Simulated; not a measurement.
The curium ion Cm4+, 92 electrons, occupied as [Rn] 5f6 (the NIST ground configuration). All-electron calculation, Dirac Kohn-Sham, PBE, spin-unpolarised, spherical densities, point nucleus; open shells fill j = l - 1/2 first. Program: a radial shooting solver on a logarithmic mesh with Libxc functionals.

Radial electron density D(r) = 4 pi r^2 rho(r):

r (bohr)  D(r) (e/bohr)
0.001956          63.95
0.002259          74.05
0.002609          84.96
0.003014          96.48
0.003508          108.9
0.004052          120.5
0.004679          131.3
0.005447          141.0
0.006291          147.9
0.007265          152.0
0.008391          152.8
0.009768          150.2
0.01128           145.3
0.01303           139.4
0.01517           134.3
0.01752           133.1
0.02023           137.1
0.02336           146.9
0.0272            161.8
0.03141           176.3
0.03628           186.1
0.04223           186.8
0.04877           177.8
0.05632           164.0
0.06505           153.6
0.07573           154.5
0.08746           166.7
0.101             180.7
0.1176            182.7
0.1358            165.8
0.1568            138.7
0.1811            119.1
0.2108            118.8
0.2435            130.6
0.2812            134.9
0.3274            118.3
0.3781            89.00
0.4366            62.80
0.5043            49.36
0.5871            45.47
0.678             42.55
0.783             36.12
0.9115            27.53
1.053             20.79
1.216             16.09
1.404             12.40
1.635             8.683
1.888             5.391
2.18              2.818
2.538             1.151
2.931            0.3952
3.385            0.1060
3.909           0.02128
4.551          0.002736
5.256         0.0002687

D(r) has 4 maxima, at r = 0.00806, 0.0396, 0.111, 0.272 bohr, and minima at 0.0170, 0.0693, 0.195 bohr, inside which lie 2.09, 10.80, 30.13 electrons.

The calculation behind this took 0.29 s of wall time on one thread (processor not recorded).
